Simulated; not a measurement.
Stepwise reaction of `[CH3][Sc]([Cl])[Cl]` with hydrogen fluoride, as a gas-phase model of exchange steps in deposition or etching. ΔE in kJ/mol.

Isolated molecules relaxed with PBE0-D4/def2-TZVP; ΔE leaves out vibrations. CCSD(T)/CBS is the MP2 limit (def2-TZVPP, def2-QZVPP) plus CCSD(T) − MP2 in def2-TZVPP, frozen cores. This one scheme is used for every species. DFT in def2-TZVPP. B3LYP here is the variant with VWN-RPA as its local correlation; programs differ in this. For Sc outer-core shells are correlated without core-valence functions, which leaves a few kJ/mol of doubt a bond. Scalar relativity is left out up to krypton.

| step | reaction | PBE-D4 | B3LYP-D4 | ωB97M-V | CCSD(T)/CBS |
| --- | --- | --- | --- | --- | --- |
| 2 | `[CH3][Sc]([F])[Cl]` + H–F → `[CH3][Sc]([F])[F]` + HCl | -13.7 | -11.8 | -11.1 | -2.3 |

Question: Give the row of step 1, `[CH3][Sc]([Cl])[Cl]` + H–F → `[CH3][Sc]([F])[Cl]` + HCl. (An estimate is asked.)

Answer: The calculation gave: 
| step | reaction | PBE-D4 | B3LYP-D4 | ωB97M-V | CCSD(T)/CBS |
| --- | --- | --- | --- | --- | --- |
| 1 | `[CH3][Sc]([Cl])[Cl]` + H–F → `[CH3][Sc]([F])[Cl]` + HCl | -16.2 | -13.9 | -14.3 | -4.0 |

Question: By hand: ΔE of the 2 steps together at CCSD(T)/CBS.

Answer: (-4.0) + (-2.3) = -6.3 kJ/mol, or -3.1 kJ/mol a step.

In ΔE the steps differ by no more than 1.7 kJ/mol. PBE-D4 differs from CCSD(T)/CBS by -12.2 to -11.4 kJ/mol a step. Isolated molecules leave out the surface, adducts and barriers. Largest T1 diagnostic: 0.016.

Wall times of runs on species here (2 to 7 atoms): CCSD(T)/def2-QZVPP single point (2 runs), 0.75 to 0.95 s each on 2 threads; B3LYP-D4/def2-TZVPP single point (5 runs), 0.25 to 4.3 s each on 2 to 4 threads; MP2/def2-QZVPP single point (3 runs), 8.5 to 18 s each on 4 threads; CCSD(T)/def2-TZVPP single point (5 runs), 0.25 to 87 s each on 2 to 4 threads. The processor was Arm Neoverse V2 (where recorded). Some hosts were shared with other jobs. The program was a development build.
